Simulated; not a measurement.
Input (CCSD(T)/6-31G):

Input:
```yaml
crystal:
  periodic: [false, false, false]
  atoms:
    - {symbol: C, position_ang: [-1.48612952, 0.22515758, 0.33021256]}
    - {symbol: C, position_ang: [-0.54091464, -0.98948741, 0.18312410]}
    - {symbol: C, position_ang: [0.70974864, -0.05032879, 0.19379081]}
    - {symbol: C, position_ang: [-0.34620454, 1.13416835, -0.17382777]}
    - {symbol: N, position_ang: [1.76495884, -0.41543867, -0.63463714]}
    - {symbol: H, position_ang: [-1.73302879, 0.42239304, 1.37809739]}
    - {symbol: H, position_ang: [-2.42270522, 0.21057874, -0.23751664]}
    - {symbol: H, position_ang: [-0.60874870, -1.43301497, -0.81417786]}
    - {symbol: H, position_ang: [-0.58987281, -1.78760055, 0.93251838]}
    - {symbol: H, position_ang: [0.95300413, 0.14405223, 1.27123106]}
    - {symbol: H, position_ang: [-0.22408537, 2.11994824, 0.29358299]}
    - {symbol: H, position_ang: [-0.35425218, 1.24003981, -1.26181390]}
    - {symbol: H, position_ang: [2.60597729, 0.07461581, -0.31925982]}
basis:
  gaussian:
    orbitals: 6-31G
total_charge: -1
magnetization: {spin_polarized: false}
correlation: {method: ccsd_t, electrons: outside_noble_gas}
```

End of the output:

```
integrals: 0.05 GiB planned
896 factors; integrals over basis functions are off by at most 2.1e-4 eV
mean field: 0.20 GiB planned
mean field evaluation 1: about -5720.7267 eV, gradient 3.4e1 eV
mean field evaluation 2: about -5720.7250 eV, gradient 3.4e1 eV
mean field evaluation 4: about -5723.7928 eV, gradient 3.6e0 eV
mean field evaluation 8: about -5723.8336 eV, gradient 5.1e-2 eV
mean field evaluation 16: about -5723.8355 eV, gradient 5.0e-1 eV
mean field -5723.83363093 eV, -210.3470061830 hartree, gradient 1.4e-6 eV, S^2 0.000000; 0 other end points of the search recorded, 0 dependent functions left out
5 core orbitals not correlated
reference -5723.83363093 eV, -210.3470061830 hartree; 15, 15 occupied and 41, 41 virtual orbitals, 896 factors
second order -13.06801505 eV of doubles, -0.00000000 eV of singles
coupled cluster: 0.17 GiB planned
cycle   1  -13.79833648 eV  change   -7.3e-1 eV  update   9.4e-2
cycle   2  -14.24388612 eV  change   -4.5e-1 eV  update   3.1e-2
cycle   3  -14.37444825 eV  change   -1.3e-1 eV  update   1.7e-2
cycle   4  -14.37998646 eV  change   -5.5e-3 eV  update   4.4e-3
cycle   5  -14.37973525 eV  change    2.5e-4 eV  update   2.1e-3
cycle   6  -14.37935191 eV  change    3.8e-4 eV  update   8.1e-4
cycle   7  -14.37882795 eV  change    5.2e-4 eV  update   3.4e-4
cycle   8  -14.37871912 eV  change    1.1e-4 eV  update   1.4e-4
cycle   9  -14.37875574 eV  change   -3.7e-5 eV  update   5.8e-5
cycle  10  -14.37875295 eV  change    2.8e-6 eV  update   2.6e-5
perturbative correction -0.40323448 eV, -0.0148185938 hartree
Total energy: -5738.61561836 eV, -210.8902342014 hartree
```

It need not be the lowest isomer of its formula. Whether it binds its extra electron was not tested at this geometry.
